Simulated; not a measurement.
Values are calculated unless marked as measured or tabulated.
The table gives one normalised radial function P(r) = r R(r) (large component) of Np33+ in [Xe] 4f4 6s2 (r in bohr). Level of theory: Dirac Kohn-Sham, PBE, spin-unpolarised, spherical densities, point nucleus; open shells fill j = l - 1/2 first (a radial shooting solver on a logarithmic mesh with Libxc functionals).

r	P
0.002097	0.0009
0.002753	0.0017
0.003613	0.0032
0.004705	0.0058
0.006176	0.0110
0.008106	0.0210
0.01064	0.0397
0.01397	0.0742
0.01833	0.1362
0.02406	0.2420
0.03158	0.4105
0.04146	0.6518
0.05441	0.9428
0.07142	1.1912
0.09375	1.2160
0.1231	0.8029
0.1615	-0.1137
0.212	-1.2347
0.2783	-1.9475
0.3624	-1.8351
0.4756	-1.1162
0.6243	-0.4195
0.8195	-0.0877
1.076	-0.0087
1.412	-0.0003
1.853	0.0000
2.432	0.0000

Which n and l does it have? It may be an empty orbital.

Answer. n = 4, l = 2: the number of nodes gives n - l - 1 = 1, the rise at small r points to l (for j = l - 1/2 the large component starts as r^gamma with gamma = sqrt(l^2 - (Z/c)^2) = 1.88 and the r^(l+1) term takes over further out; the orbital of l - 1 with the same j starts with the same power, but with a larger coefficient, and does not steepen), and the extent must fit the shell. The curve is that of 4d3/2; the two j differ most near the nucleus, where j = l - 1/2 has the larger amplitude, and in heavy atoms j = l - 1/2 is also the more compact. 4d3/2: eigenvalue -1952.8 eV, 1 radial node at r = 0.157 bohr, <r> = 0.322 bohr, 90 % of the charge inside 0.473 bohr.

The run behind this took 0.15 s of wall time on one thread (processor not recorded).
